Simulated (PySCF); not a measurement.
Isomers of C2H9FOSi2.

All values: PBE0/pcSseg-1 (PySCF) at GFN2-xTB geometries, gas phase, one conformer each.

(1) Rank by the lowest Hirshfeld charge on any atom, lowest value first.
A. `[CH3:1][SiH2:2][O:3][Si@@H:4]([CH3:5])[F:6]` with C1–Si2–O3–Si4 26°, Si2–O3–Si4–C5 -134°
B. `[CH3:1][CH2:2][O:3][Si@H:4]([F:5])[SiH3:6]` with C1–C2–O3–Si4 -173°, C2–O3–Si4–F5 -53°
C. `[CH3:1][O:2][C@@H:3]([F:4])[SiH2:5][SiH3:6]` with C1–O2–C3–F4 66°, O2–C3–Si5–Si6 -46°

(2) Rank by HOMO–LUMO gap, lowest first.
A. `[CH3:1][SiH2:2][O:3][Si@@H:4]([CH3:5])[F:6]` with C1–Si2–O3–Si4 26°, Si2–O3–Si4–C5 -134°
B. `[CH3:1][O:2][C@@H:3]([F:4])[SiH2:5][SiH3:6]` with C1–O2–C3–F4 66°, O2–C3–Si5–Si6 -46°
C. `[CH3:1][SiH2:2][O:3][SiH2:4][CH2:5][F:6]` with C1–Si2–O3–Si4 59°, Si2–O3–Si4–C5 -162°, O3–Si4–C5–F6 180°

(3) Rank by LUMO energy, highest first.
A. `[CH3:1][CH2:2][O:3][Si@H:4]([F:5])[SiH3:6]` with C1–C2–O3–Si4 -173°, C2–O3–Si4–F5 -53°
B. `[CH3:1][SiH2:2][O:3][Si@@H:4]([CH3:5])[F:6]` with C1–Si2–O3–Si4 26°, Si2–O3–Si4–C5 -134°
C. `[CH3:1][O:2][C@@H:3]([F:4])[SiH2:5][SiH3:6]` with C1–O2–C3–F4 66°, O2–C3–Si5–Si6 -46°
D. `[CH3:1][SiH2:2][O:3][SiH2:4][CH2:5][F:6]` with C1–Si2–O3–Si4 59°, Si2–O3–Si4–C5 -162°, O3–Si4–C5–F6 180°

Answers

(1) A (-0.304 e), B (-0.222 e), C (-0.135 e).

(2) B (8.18 eV), C (8.36 eV), A (9.31 eV).

(3) B (0.85 eV), D (0.19 eV), C (0.01 eV), A (-0.22 eV).

All values together:

```tsv
SMILES	μ (D)	HOMO (eV)	LUMO (eV)	lowest IAO charge (e)	highest IAO charge (e)	lowest Hirshfeld charge (e)	highest Hirshfeld charge (e)
CO[C@@H](F)[SiH2][SiH3]	1.66	-8.17	0.01	-0.377 (O)	+0.453 (Si)	-0.135 (F)	+0.237 (Si)
C[SiH2]O[SiH2]CF	2.35	-8.17	0.19	-0.888 (O)	+1.028 (Si)	-0.303 (O)	+0.420 (Si)
CCO[Si@H](F)[SiH3]	1.67	-8.29	-0.22	-0.647 (O)	+1.140 (Si)	-0.222 (O)	+0.402 (Si)
C[SiH2]O[Si@@H](C)F	1.03	-8.46	0.85	-0.883 (O)	+1.409 (Si)	-0.304 (O)	+0.499 (Si)
```

Conformers: `[CH3:1][O:2][C@@H:3]([F:4])[SiH2:5][SiH3:6]` with C1–O2–C3–F4 66°, O2–C3–Si5–Si6 -46°; `[CH3:1][SiH2:2][O:3][SiH2:4][CH2:5][F:6]` with C1–Si2–O3–Si4 59°, Si2–O3–Si4–C5 -162°, O3–Si4–C5–F6 180°; `[CH3:1][CH2:2][O:3][Si@H:4]([F:5])[SiH3:6]` with C1–C2–O3–Si4 -173°, C2–O3–Si4–F5 -53°; `[CH3:1][SiH2:2][O:3][Si@@H:4]([CH3:5])[F:6]` with C1–Si2–O3–Si4 26°, Si2–O3–Si4–C5 -134°.

Run times: 4 timed runs behind this (PBE0/pcSseg-1 NMR shielding; inputs of 15 atoms) took 17 to 34 s of wall time each, on one thread of Arm Neoverse N1 or Arm Neoverse V2 (where recorded). Some hosts were shared with other jobs, which can slow a run.
